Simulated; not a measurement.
The numbers below are computed, except where a source is named.
Task: These are the eigenvalues of the occupied orbitals of an atom or ion with whole-number occupations (hartree). Code: a radial shooting solver on a logarithmic mesh with Libxc functionals. Model: scalar-relativistic Kohn-Sham, LDA (Slater exchange, VWN5 correlation), spin-polarised, spherical densities, finite nucleus; Fermi nuclear charge, rms radius of each element as measured or else 0.836 A^(1/3) + 0.57 fm.

orbital  eigenvalue
1s up     -7978.905
1s down   -7978.905
2s up     -1662.531
2s down   -1662.531
2p up     -1205.968
2p down   -1205.967
3s up     -450.8613
3s down   -450.8610
3p up     -329.8608
3p down   -329.8605
3d up     -263.2030
3d down   -263.2028
4s up     -132.1127
4s down   -132.1124
4p up     -93.04304
4p down   -93.04271
4d up     -67.75802
4d down   -67.75767
4f up     -45.17003
4f down   -45.16970
5s up     -36.20122
5s down   -36.20066
5p up     -22.99763
5p down   -22.99704
5d up     -13.61176
5d down   -13.61105
6s up      -7.59112
6s down    -7.58972
5f up      -5.15440
5f down    -5.15349
6p up      -3.79870
6p down    -3.79702
6d up      -1.15427
6d down    -1.14969
7s up      -0.91773
7s down    -0.90584
7p up      -0.24139
7p down    -0.22527

Which element is it, and in what charge state? The configuration may be excited. Open shells, if any, are filled with parallel spins first.

Result: Z = 117, tennessine, charge 0: Ts in [Rn] 5f14 6d10 7s2 7p5. The list shows which subshells hold electrons but not how many an open one holds; the 1s level, -7978.9 hartree, gives Z - s = 126.3 by -(Z - s)^2/2, which with screening and relativity narrows Z to a few neighbours, and the depths of the outer levels then fix element, charge and occupations together.

The calculation behind this took 0.34 s of wall time on one thread (processor not recorded).
